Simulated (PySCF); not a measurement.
Intended: hydrogen fluoride, charge +1, doublet, at a GFN2-xTB geometry (a state made from the parent by changing its charge; the spin is typed, not shown lowest), CAMB3LYP/aug-cc-pVDZ, TDA run with PySCF.

The PySCF input:
```python
from pyscf import gto, scf, dft, tdscf

mol = gto.M(
    atom='''
F    -0.00000000   -0.00000000   -0.10443316
H     0.00000000    0.00000000    0.93989843
''',
    basis='aug-cc-pvdz',
    charge=1,
    spin=1,
    verbose=4,
)

mf = dft.UKS(mol)
mf.xc = 'camb3lyp'
mf.max_cycle = 2
mf.kernel()
td = mf.TDA()
td.nstates = 5
td.kernel()
td.analyze()
```

Output, abridged:

```

WARN: Ground state SCF is not converged

Excitation energies (eV)
[ 2.65914952 14.84982095 15.86255589 16.2217725  17.90727205]

** Excitation energies and oscillator strengths **
Excited State   1:      2.65915 eV    466.26 nm  f=0.0003
       3b ->    5b      0.99842
Excited State   2:     14.84982 eV     83.49 nm  f=0.0007
       5a ->    6a      0.43806
       4b ->    6b     -0.88994
Excited State   3:     15.86256 eV     78.16 nm  f=0.0067
       5a ->    6a     -0.89195
       4b ->    6b     -0.44087
Excited State   4:     16.22177 eV     76.43 nm  f=0.0019
       4a ->    6a     -0.64131
       3b ->    6b      0.74154
Excited State   5:     17.90727 eV     69.24 nm  f=0.0113
       3a ->    6a      0.97893
       2b ->    5b      0.16825

** Transition electric dipole moments (AU) **
state          X           Y           Z        Dip. S.      Osc.
  1        -0.0696      0.0004      0.0000      0.0048      0.0003
  2        -0.0003     -0.0440     -0.0000      0.0019      0.0007
  3        -0.0008     -0.1312      0.0000      0.0172      0.0067
  4        -0.0000      0.0000      0.0689      0.0047      0.0019
  5         0.1607     -0.0009     -0.0000      0.0258      0.0113

** Transition velocity dipole moments (imaginary part, AU) **
state          X           Y           Z        Dip. S.      Osc.
  1         0.0254     -0.0002      0.0000      0.0006      0.0044
  2        -0.0002     -0.0373     -0.0000      0.0014      0.0017
  3        -0.0006     -0.1025      0.0000      0.0105      0.0120
  4        -0.0000      0.0000      0.0336      0.0011      0.0013
  5         0.1083     -0.0006     -0.0000      0.0117      0.0119

** Transition magnetic dipole moments (imaginary part, AU) **
state          X           Y           Z
  1        -0.0058     -0.9745      0.0000
  2        -0.0637      0.0004      0.0000
  3        -0.1803      0.0011     -0.0000
  4         0.0000     -0.0000      0.0000
  5        -0.0009     -0.1471     -0.0000
```

Question: What went wrong, and how is it mended?

Answer: The response ran on an unconverged SCF. The run doesn't converge: `WARN: Ground state SCF is not converged`. Mend: converge the SCF first.
```diff
 mf.xc = 'camb3lyp'
-mf.max_cycle = 2
 mf.kernel()
```
The mended run converges to -99.84066 Eh.
